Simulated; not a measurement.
Question: All-electron atom: the protactinium ion Pa15+ in [Xe] 4f14 5d8 (the NIST ground configuration). Calculated with a radial shooting solver on a logarithmic mesh with Libxc functionals: Dirac Kohn-Sham, Wu-Cohen GGA, spin-unpolarised, spherical densities, finite nucleus; open shells fill j = l - 1/2 first; Fermi nuclear charge, rms radius 5.6995 fm. Some entries of the table are withheld. Estimate them.

orbital  occ.  eigenvalue (eV)  <r> (bohr)
1s1/2       2        -112888.0     0.01388
2s1/2       2        -21213.17     0.05751
2p1/2       2        -20479.76     0.04660
2p3/2       4        -16854.22     0.05669
3s1/2       2        -5530.638      0.1496
3p1/2       2        -5192.471      0.1406
3p3/2       4        -4359.364      0.1588
3d3/2       4        -3813.410      0.1370
3d5/2       6        -3643.299      0.1424
4s1/2       2        -1591.540      0.3255
4p1/2       2        -1438.734      0.3238
4p3/2       4        -1222.128      0.3599
4d3/2       4        -975.8327      0.3570
4d5/2       6        -935.7719      0.3678
4f5/2       6              (1)      0.3576
4f7/2       8              (2)      0.3629
5s1/2       2        -543.6170      0.6724
5p1/2       2        -483.6149      0.6967
5p3/2       4        -430.1666      0.7662
5d3/2       4        -339.3359      0.8353
5d5/2       4        -330.6686      0.8562
6s1/2       0              (3)       1.266
6p1/2       0        -232.9360       1.333
6p3/2       0        -215.8338       1.434

Answer: 
(1) 4f5/2 eigenvalue (eV): -612.4440
(2) 4f7/2 eigenvalue (eV): -602.0611
(3) 6s1/2 eigenvalue (eV): -256.4157

Cost: the calculation behind this took 0.15 s (wall time) on one thread of Arm Neoverse V2. The host was shared with other jobs, which can slow a run.
